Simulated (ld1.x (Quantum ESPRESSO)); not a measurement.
## LDA (PZ) RRKJ dataset for Np, fully relativistic all-electron reference.

ld1.x (Quantum ESPRESSO) 7.5 input, shortened:

```
&input
   title='Np', zed=93., rel=2, dft='PZ', iswitch=3,
   config='[Rn] 5f4 6d1.5 7s1.5 7p0', rel_dist='average'
 /
 &inputp
   pseudotype=2, tm=.false., rho0=0.02, lloc=-1, rcloc=1.85,
   nlcc=.true., new_core_ps=.true.
 /
4
7S  1  0   1.50   0.00  2.75  2.75  0.0
7P  2  1   0.00   0.00  3.35  3.35  0.0
6D  3  2   1.50   0.00  2.25  2.25  0.0
5F  4  3   4.00   0.00  1.15  1.15  0.0
 &test
   configts(1)='5f4 6d1.5 7s1.5 7p0'
 /
```

Open shells are filled in proportion to 2j + 1 (rel_dist='average').

All-electron outer shells of the reference configuration (LDA (PZ), scalar-relativistic, ld1.x):

```json
{"shell": "6s", "level (eV)": "-49.74", "outermost node (bohr)": "0.76", "outermost maximum (bohr)": "1.31"}
{"shell": "6p", "level (eV)": "-23.71", "outermost node (bohr)": "0.87", "outermost maximum (bohr)": "1.58"}
{"shell": "7s", "level (eV)": "-4.32", "outermost node (bohr)": "1.71", "outermost maximum (bohr)": "3.42"}
{"shell": "5f", "level (eV)": "-3.99", "outermost node (bohr)": "0.43", "outermost maximum (bohr)": "1.02"}
{"shell": "6d", "level (eV)": "-2.18", "outermost node (bohr)": "1.05", "outermost maximum (bohr)": "2.38"}
{"shell": "7p", "level (eV)": "-1.16", "outermost node (bohr)": "2.18", "outermost maximum (bohr)": "4.98"}
```

(1) Does the generator finish with these settings?

Answers

(1) No. ld1.x (Quantum ESPRESSO) 7.5 stopped with "compute_chi: n is too large": the Bessel-function wave could not be built (negative determinant in compute_phi), and the routine for χ then failed on it.

Run time: the run behind this lasted 0.18 s of wall time on one thread (processor not recorded).
